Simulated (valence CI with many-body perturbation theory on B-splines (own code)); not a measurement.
Rf³²⁺: one-electron terms

Method: relativistic CI+MBPT: four valence electrons over a frozen Dirac-Fock core [Xe] 4f14, radial functions for each j: 7 s, 7 p, 8 d, 6 f, 4 g, 1 h, with the one-electron correlation potential Σ1 (screened to all orders), the two-electron term Σ2, the three-electron term Σ3, Breit, model QED; selected single and double excitations, second order for the rest, scaled by the run's own slope (own B-spline code, finite nucleus).

The last digits are not significant, and no measured levels were compared; by estimate large intervals hold to a few tenths of a per cent, small ones and those within an open d or f shell to about a per cent. The list stops below the first excitations out of the core.

These are the spectroscopic orbitals of the CI (the correlating ones are not listed), shaped by the core and the other valence electrons. h is the expectation value of the core's Dirac-Fock operator, without the valence repulsion; Σ1 is computed up to l = 3 at one energy for each symmetry, that of its lowest orbital but kept below the first core excitation, so for empty shells it is not the orbital's own correlation shift; Breit and QED include the response of the core.

```
Orbital  h (hartree)  Σ1 (cm⁻¹)  Breit (cm⁻¹)  QED (cm⁻¹)  ⟨r⟩ (bohr)
  6s1/2      -32.881     -15705          5674        4483      0.8630
  7s1/2       -21.72      -6242          3024        2398       1.305
  8s1/2      -15.461      -3290          1772        1431       1.838
  6p1/2      -31.191     -15230          8542         664      0.8874
  7p1/2      -20.791      -6390          4670         368       1.340
  8p1/2      -14.893      -3433          2737         224       1.885
  6p3/2      -28.714     -10662          3670         782      0.9700
  7p3/2      -19.443      -4895          2092         449       1.436
  8p3/2      -14.073      -2740          1516         277       1.998
  5d3/2      -42.318     -20765          6976        -825      0.5934
  6d3/2      -26.087      -9895          3176        -277       1.011
  7d3/2      -17.954      -4963          1784        -149       1.506
  5d5/2      -41.345     -18984          4103        -365      0.6098
  6d5/2      -25.627      -9776          1977       -86.8       1.030
  7d5/2      -17.694      -4940          1157       -43.9       1.530
  5f5/2      -34.663     -36216          1416        -742      0.6440
  6f5/2      -22.477     -10665           829        -302       1.100
  5f7/2      -34.416     -31222           114        -558      0.6507
  6f7/2      -22.348     -10148           201        -219       1.107
  5g7/2      -28.144                     -509        -376      0.6836
  5g9/2      -28.114                    -1014        -332      0.6857
```

Among the shells of the start configuration 5d4, Σ1 is largest in size for 5d3/2, where it is 0.22 % of h.

Lowest root of each symmetry, sizes in configuration state functions:

```csv
J,Parity,Roots,Reference,Variational,Second order,Change by selected CI (cm⁻¹),Change by second order (cm⁻¹)
0,even,6,66,7452,56379,-4197,-2
1,even,5,151,13616,110198,-3289,-5
2,even,9,234,20145,200769,-3862,-7
3,even,7,247,22007,229027,-3970,-7
4,even,8,243,22828,250504,-3859,-7
5,even,3,187,18262,203060,-3283,-10
6,even,3,138,14505,155457,-3436,-9
0,odd,2,22,8972,29365,-9509,-5
1,odd,5,63,21623,123495,-12796,-7
2,odd,9,89,31339,170369,-7940,-6
3,odd,8,94,31998,229896,-8319,-8
4,odd,8,83,32000,217907,-7673,-7
5,odd,7,62,31916,200830,-7914,-9
6,odd,5,38,25542,165513,-6675,-8
7,odd,3,19,19420,158096,-7382,-8
8,odd,2,7,13986,90058,-7372,-8
```

Cost: the calculation behind this took 1.8 min (wall time) on one thread of Intel Xeon at 2.3 GHz. The host was shared with other jobs, which can slow a run.
